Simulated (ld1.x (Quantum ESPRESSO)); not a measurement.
## Pseudopotential generation for Er (Z = 68): TM, PW91, non-relativistic.

Input for ld1.x (Quantum ESPRESSO) 7.5:

```
&input
   title='Er', zed=68., rel=0, dft='PW91', iswitch=3,
   config='[Xe] 4f12 5d0 6s2 6p0',
   nld=4, rlderiv=3.90, eminld=-5.0, emaxld=5.0, deld=0.02
 /
 &inputp
   pseudotype=2, tm=.true., lloc=0,
   nlcc=.true., new_core_ps=.true., rcore=1.05,
   file_pseudopw='Er.UPF', file_wfcaegen='ae.wfc', file_wfcncgen='nc.wfc', file_beta='beta', file_chi='chi'
 /
4
5P  2  1   6.00   0.00  2.60  2.60  0.0
5D  3  2   0.00   0.00  3.60  3.60  0.0
4F  4  3  12.00   0.00  1.15  1.15  0.0
5S  1  0   2.00   0.00  1.25  1.25  0.0
 &test
   configts(1)='4f12 5s2 5p6 5d0 6s2 6p0'
 /
```

Command:

```bash
ld1.x < Er.in > Er.out
```

The program printed (shortened: banner, matrices, multipoles, cross overlaps and the repeated all-electron block are left out):

```
Program LD1 v.7.5
     --------------------------- All-electron run ----------------------------

     Er

     atomic number is 68.00
     dft =PW91   lsd =0 sic =0 latt =0  beta=0.20 tr2=1.0E-14
     Exchange-correlation= PW91
                           (   1   4   2   2   0   0   0)
     mesh =1267 r(mesh) = 100.03222 a.u. xmin = -7.00 dx = 0.01250
     1 Ry =  13.60569312 eV

     n l     nl                  e(Ry)          e(Ha)          e(eV)
     1 0     1S 1( 2.00)     -3927.1561     -1963.5781    -53431.6813
     2 0     2S 1( 2.00)      -633.0967      -316.5483     -8613.7194
     2 1     2P 1( 6.00)      -604.3072      -302.1536     -8222.0178
     3 0     3S 1( 2.00)      -140.7430       -70.3715     -1914.9065
     3 1     3P 1( 6.00)      -127.7012       -63.8506     -1737.4632
     4 0     4S 1( 2.00)       -26.9200       -13.4600      -366.2649
     4 1     4P 1( 6.00)       -21.6845       -10.8422      -295.0325
     3 2     3D 1(10.00)      -103.3874       -51.6937     -1406.6567
     5 0     5S 1( 2.00)        -3.2274        -1.6137       -43.9115
     5 1     5P 1( 6.00)        -1.8638        -0.9319       -25.3587
     4 2     4D 1(10.00)       -12.2679        -6.1339      -166.9128
     4 3     4F 1(12.00)        -0.5446        -0.2723        -7.4093
     5 2     5D 1( 0.00)        -0.1245        -0.0623        -1.6941
     6 0     6S 1( 2.00)        -0.2632        -0.1316        -3.5815
     6 1     6P 1( 0.00)        -0.0994        -0.0497        -1.3527

     final scf error:  4.9E-15 reached in  30 iterations

     Etot =  -25006.172225 Ry,  -12503.086113 Ha, -340226.305480 eV

     Ekin =   24998.864862 Ry,   12499.432431 Ha,  340126.883732 eV
     Encl =  -59482.076306 Ry,  -29741.038153 Ha, -809294.876537 eV
     Eh   =   10011.416781 Ry,    5005.708390 Ha,  136212.264445 eV
     Exc  =    -534.377562 Ry,    -267.188781 Ha,   -7270.577120 eV

     normalization and overlap integrals

     s(1S/1S) =  1.000000  <r> =   0.0223  <r2> =    0.0007  r(max) =   0.0147
     s(2S/2S) =  1.000000  <r> =   0.0946  <r2> =    0.0105  r(max) =   0.0805
     s(2P/2P) =  1.000000  <r> =   0.0801  <r2> =    0.0078  r(max) =   0.0627
     s(3S/3S) =  1.000000  <r> =   0.2425  <r2> =    0.0670  r(max) =   0.2244
     s(3P/3P) =  1.000000  <r> =   0.2323  <r2> =    0.0624  r(max) =   0.2108
     s(4S/4S) =  1.000000  <r> =   0.5459  <r2> =    0.3361  r(max) =   0.5056
     s(4P/4P) =  1.000000  <r> =   0.5571  <r2> =    0.3528  r(max) =   0.5120
     s(3D/3D) =  1.000000  <r> =   0.2050  <r2> =    0.0492  r(max) =   0.1683
     s(5S/5S) =  1.000000  <r> =   1.3612  <r2> =    2.0887  r(max) =   1.1978
     s(5P/5P) =  1.000000  <r> =   1.5495  <r2> =    2.7399  r(max) =   1.3238
     s(4D/4D) =  1.000000  <r> =   0.5858  <r2> =    0.3982  r(max) =   0.5120
     s(4F/4F) =  1.000000  <r> =   0.7847  <r2> =    0.8311  r(max) =   0.4993
     s(5D/5D) =  1.000000  <r> =   3.2202  <r2> =   13.3674  r(max) =   1.9997
     s(6S/6S) =  1.000000  <r> =   4.3157  <r2> =   21.2157  r(max) =   3.6895
     s(6P/6P) =  1.000000  <r> =   5.8853  <r2> =   39.9061  r(max) =   4.7970

     ------------------------ End of All-electron run ------------------------

     --------------------- Generating NC pseudopotential ---------------------

      Generating local pot.: lloc=0, matching radius rcloc =   1.2500

      Computing core charge for nlcc:

       r > 1.06 : true rho core
      Core charge pseudized with two Bessel functions
      Integrated core pseudo-charge :  15.01

      Wfc   5P  rcut= 2.600  Using Troullier-Martins method

      Wfc   5D  rcut= 3.598  Using Troullier-Martins method

      Wfc   4F  rcut= 1.139  Using Troullier-Martins method

     ------------------- End of pseudopotential generation -------------------

     Computing logarithmic derivative in   3.90306
     Computing logarithmic derivative in   3.90306
     Computing the partial wave expansion
       no projector for channel:   0
     R is outside the sphere for l=    1 j= 0.00
     R is outside the sphere for l=    2 j= 0.00
     R is outside the sphere for l=    3 j= 0.00

     ---------------------- Testing the pseudopotential ----------------------

     Er

     atomic number is 68.00   valence charge is 22.00
     dft =PW91   lsd =0 sic =0 latt =0  beta=0.20 tr2=1.0E-14
     mesh =1267 r(mesh) = 100.03222 xmin = -7.00 dx = 0.01250

     n l     nl             e AE (Ry)        e PS (Ry)    De AE-PS (Ry)
     4 3     4F   1(12.00)       -0.54458       -0.54458       -0.00000
     1 0     5S   1( 2.00)       -3.22744       -3.22744        0.00000
     2 1     5P   1( 6.00)       -1.86383       -1.86383        0.00000
     3 2     5D   1( 0.00)       -0.12452       -0.12452        0.00000
     2 0     6S   1( 2.00)       -0.26324       -0.26515        0.00191
     3 1     6P   1( 0.00)       -0.09942       -0.09989        0.00047

     eps = 6.2E-15  iter = 14

     Etot =  -25006.172225 Ry,  -12503.086113 Ha, -340226.305480 eV
     Etotps =  -418.818837 Ry,    -209.409418 Ha,   -5698.320565 eV

     Ekin =     463.836111 Ry,     231.918055 Ha,    6310.811782 eV
     Encl =    -696.959878 Ry,    -348.479939 Ha,   -9482.622217 eV
     Ehrt =     364.919390 Ry,     182.459695 Ha,    4964.981233 eV
     Ecxc =     -85.921133 Ry,     -42.960566 Ha,   -1169.016565 eV
     (Ecc =     -35.801239 Ry,     -17.900619 Ha,    -487.100666 eV)
     Epseu=    -464.693327 Ry,    -232.346663 Ha,   -6322.474798 eV

     ---------------------- End of pseudopotential test ----------------------
```

Note: ghost state, extra bound levels that the all-electron valence spectrum of the same l lacks: p at -113.7 eV. A true bound ghost makes a file unfit for plane-wave use. ld1.x takes every shell without a wave as core, so the model core holds the 6s electrons as well and exchange and correlation see them twice. This cancels in the reference configuration, but the file is broken for other ones, and its errors say nothing about a proper core correction.

Generation and configuration tests took about 1.6 s on one core of a shared server CPU.

Transferability test of the new file with ld1.x, input:

```
&input
   title='Er', zed=68., rel=0, dft='PW91', iswitch=2,
   config='[Xe] 4f12 5d0 6s2 6p0'
 /
 &test
   file_pseudo='Er.UPF', nconf=8,
   configts(1)='4f12 5s2 5p6 5d0 6s2 6p0',
   configts(2)='4f12 5s2 5p6 5d0 6s1 6p0',
   configts(3)='4f12 5s2 5p6 5d0 6s0 6p0',
   configts(4)='4f11 5s2 5p6 5d0 6s0 6p0',
   configts(5)='4f12 5s2 5p6 5d0 6s0 6p1',
   configts(6)='4f12 5s2 5p6 5d1 6s0 6p0',
   configts(7)='4f12 5s2 5p6 5d0.5 6s1.5 6p0',
   configts(8)='4f12 5s2 5p6 5d0 6s1 6p1'
 /
```

```bash
ld1.x < Er.test.in > Er.test.out
```

Pseudopotential blocks of its output, shortened (energy terms left out):

```
     ---------------------- Testing the pseudopotential ----------------------

     n l     nl             e AE (Ry)        e PS (Ry)    De AE-PS (Ry)
     4 3     4F   1(12.00)       -0.54458       -0.54458       -0.00000
     1 0     5S   1( 2.00)       -3.22744       -3.22744       -0.00000
     2 1     5P   1( 6.00)       -1.86383       -1.86383       -0.00000
     3 2     5D   1( 0.00)       -0.12452       -0.12452       -0.00000
     2 0     6S   1( 2.00)       -0.26324       -0.26515        0.00191
     3 1     6P   1( 0.00)       -0.09942       -0.09989        0.00047

     eps = 5.5E-15  iter = 14

     Etot =  -25006.172232 Ry,  -12503.086116 Ha, -340226.305565 eV
     Etotps =  -418.818836 Ry,    -209.409418 Ha,   -5698.320554 eV

     ---------------------- End of pseudopotential test ----------------------

          ---------------------- Testing the pseudopotential ----------------------

     n l     nl             e AE (Ry)        e PS (Ry)    De AE-PS (Ry)
     4 3     4F   1(12.00)       -1.00857       -1.01623        0.00765  !
     1 0     5S   1( 2.00)       -3.69234       -3.69995        0.00761  !
     2 1     5P   1( 6.00)       -2.32689       -2.33426        0.00738  !
     3 2     5D   1( 0.00)       -0.53871       -0.55173        0.01302  !
     2 0     6S   1( 1.00)       -0.61812       -0.64543        0.02731  !
     3 1     6P   1( 0.00)       -0.40596       -0.43409        0.02813  !

     eps = 8.4E-15  iter = 17

     Etot =  -25005.734901 Ry,  -12502.867451 Ha, -340220.355384 eV
     Etotps =  -418.368279 Ry,    -209.184140 Ha,   -5692.190422 eV
     dEtot_ae =       0.437330 Ry
     dEtot_ps =       0.450556 Ry,   Delta E=      -0.013226 Ry

     ---------------------- End of pseudopotential test ----------------------

          ---------------------- Testing the pseudopotential ----------------------

     n l     nl             e AE (Ry)        e PS (Ry)    De AE-PS (Ry)
     4 3     4F   1(12.00)       -1.55530       -1.56541        0.01011  !
     1 0     5S   1( 2.00)       -4.23947       -4.24966        0.01019  !
     2 1     5P   1( 6.00)       -2.86941       -2.88002        0.01061  !
     3 2     5D   1( 0.00)       -1.02851       -1.04691        0.01841  !
     2 0     6S   1( 0.00)       -1.02084       -1.07034        0.04950  !
     3 1     6P   1( 0.00)       -0.74285       -0.81928        0.07644  !

     eps = 2.2E-16  iter = 12

     Etot =  -25004.918409 Ry,  -12502.459205 Ha, -340209.246443 eV
     Etotps =  -417.513151 Ry,    -208.756576 Ha,   -5680.555812 eV
     dEtot_ae =       1.253822 Ry
     dEtot_ps =       1.305684 Ry,   Delta E=      -0.051862 Ry

     ---------------------- End of pseudopotential test ----------------------

          ---------------------- Testing the pseudopotential ----------------------

     n l     nl             e AE (Ry)        e PS (Ry)    De AE-PS (Ry)
     4 3     4F   1(11.00)       -2.96069       -3.03359        0.07290  !
     1 0     5S   1( 2.00)       -5.38306       -5.39163        0.00857  !
     2 1     5P   1( 6.00)       -3.95061       -3.97108        0.02047  !
     3 2     5D   1( 0.00)       -1.89598       -1.88104       -0.01494  !
     2 0     6S   1( 0.00)       -1.64548       -1.69418        0.04870  !
     3 1     6P   1( 0.00)       -1.29229       -1.36625        0.07396  !

     eps = 6.6E-15  iter = 10

     Etot =  -25002.677570 Ry,  -12501.338785 Ha, -340178.758277 eV
     Etotps =  -415.235036 Ry,    -207.617518 Ha,   -5649.560474 eV
     dEtot_ae =       3.494661 Ry
     dEtot_ps =       3.583800 Ry,   Delta E=      -0.089138 Ry

     ---------------------- End of pseudopotential test ----------------------

          ---------------------- Testing the pseudopotential ----------------------

     n l     nl             e AE (Ry)        e PS (Ry)    De AE-PS (Ry)
     4 3     4F   1(12.00)       -1.09514       -1.09630        0.00116
     1 0     5S   1( 2.00)       -3.78009       -3.78112        0.00103
     2 1     5P   1( 6.00)       -2.41266       -2.41374        0.00107
     3 2     5D   1( 0.00)       -0.60334       -0.61159        0.00825  !
     2 0     6S   1( 0.00)       -0.66343       -0.68551        0.02208  !
     3 1     6P   1( 1.00)       -0.44956       -0.46767        0.01811  !

     eps = 2.9E-15  iter = 11

     Etot =  -25005.521489 Ry,  -12502.760744 Ha, -340217.451754 eV
     Etotps =  -418.153625 Ry,    -209.076813 Ha,   -5689.269900 eV
     dEtot_ae =       0.650743 Ry
     dEtot_ps =       0.665211 Ry,   Delta E=      -0.014468 Ry

     ---------------------- End of pseudopotential test ----------------------

          ---------------------- Testing the pseudopotential ----------------------

     n l     nl             e AE (Ry)        e PS (Ry)    De AE-PS (Ry)
     4 3     4F   1(12.00)       -0.84386       -0.87448        0.03061  !
     1 0     5S   1( 2.00)       -3.52483       -3.54778        0.02295  !
     2 1     5P   1( 6.00)       -2.16821       -2.19039        0.02218  !
     3 2     5D   1( 1.00)       -0.43214       -0.46087        0.02873  !
     2 0     6S   1( 0.00)       -0.54848       -0.59208        0.04359  !
     3 1     6P   1( 0.00)       -0.35529       -0.39810        0.04281  !

     eps = 8.1E-16  iter = 15

     Etot =  -25005.636641 Ry,  -12502.818321 Ha, -340219.018489 eV
     Etotps =  -418.254645 Ry,    -209.127323 Ha,   -5690.644352 eV
     dEtot_ae =       0.535590 Ry
     dEtot_ps =       0.564190 Ry,   Delta E=      -0.028600 Ry

     ---------------------- End of pseudopotential test ----------------------

          ---------------------- Testing the pseudopotential ----------------------

     n l     nl             e AE (Ry)        e PS (Ry)    De AE-PS (Ry)
     4 3     4F   1(12.00)       -0.48853       -0.49404        0.00551  !
     1 0     5S   1( 2.00)       -3.16992       -3.17237        0.00245
     2 1     5P   1( 6.00)       -1.80976       -1.81207        0.00231
     3 2     5D   1( 0.50)       -0.09556       -0.09787        0.00231
     2 0     6S   1( 1.50)       -0.24622       -0.25117        0.00495
     3 1     6P   1( 0.00)       -0.09114       -0.09371        0.00257

     eps = 4.8E-15  iter = 15

     Etot =  -25006.099661 Ry,  -12503.049831 Ha, -340225.318196 eV
     Etotps =  -418.745145 Ry,    -209.372573 Ha,   -5697.317940 eV
     dEtot_ae =       0.072570 Ry
     dEtot_ps =       0.073691 Ry,   Delta E=      -0.001120 Ry

     ---------------------- End of pseudopotential test ----------------------

          ---------------------- Testing the pseudopotential ----------------------

     n l     nl             e AE (Ry)        e PS (Ry)    De AE-PS (Ry)
     4 3     4F   1(12.00)       -0.63709       -0.63293       -0.00415
     1 0     5S   1( 2.00)       -3.32115       -3.31689       -0.00426
     2 1     5P   1( 6.00)       -1.95617       -1.95200       -0.00417
     3 2     5D   1( 0.00)       -0.19124       -0.18994       -0.00130
     2 0     6S   1( 1.00)       -0.30991       -0.31213        0.00222
     3 1     6P   1( 1.00)       -0.13743       -0.13458       -0.00284

     eps = 2.0E-15  iter = 18

     Etot =  -25006.003823 Ry,  -12503.001912 Ha, -340224.014254 eV
     Etotps =  -418.647231 Ry,    -209.323615 Ha,   -5695.985746 eV
     dEtot_ae =       0.168408 Ry
     dEtot_ps =       0.171605 Ry,   Delta E=      -0.003197 Ry

     ---------------------- End of pseudopotential test ----------------------
```
